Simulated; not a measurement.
The numbers below are computed, except where a source is named.
Orbital eigenvalues (eV) of neutral curium, [Rn] 5f7 6d1 7s2, at several levels of relativity; Dirac values are averaged over j with weights 2j + 1. Spin-unpolarised spherical Kohn-Sham, PBE, point nucleus unless stated (finite: rms radius 5.8153 fm), a radial shooting solver on a logarithmic mesh with Libxc functionals. A level marked "c x" has the speed of light scaled by that factor and shares open shells by 2j + 1; other Dirac levels either fill j = l - 1/2 first or share by 2j + 1.

shell,non-rel.,scalar-rel.,"Dirac, low j first","Dirac, c x 0.85","change of magnitude, last against first (%)"
4p,-1128.6,-1240.3,-1262.3,-1343.7,+19.05
4d,-870.72,-862.23,-857.67,-849.33,-2.46
4f,-511.71,-470.31,-466.74,-447.47,-12.55
5s,-278.45,-374.32,-371.53,-436.71,+56.84
5p,-223.49,-247.49,-252.59,-272.09,+21.75
5d,-126.60,-121.04,-119.67,-117.14,-7.47
6s,-39.549,-56.052,-55.288,-68.478,+73.15
6p,-24.277,-25.950,-26.772,-29.724,+22.44
5f,-14.846,-6.7996,-6.1053,-3.5311,-76.22
6d,-3.6597,-2.0068,-1.8992,-1.4528,-60.30
7s,-3.5601,-4.5268,-4.4468,-5.5097,+54.76
7p (empty),-1.4320,-1.1124,-1.1499,-1.1611,-18.91

Time and hardware: 4 timed runs behind this took 0.23 to 0.36 s of wall time each, on one thread of Arm Neoverse N1. The hosts were shared with other jobs.
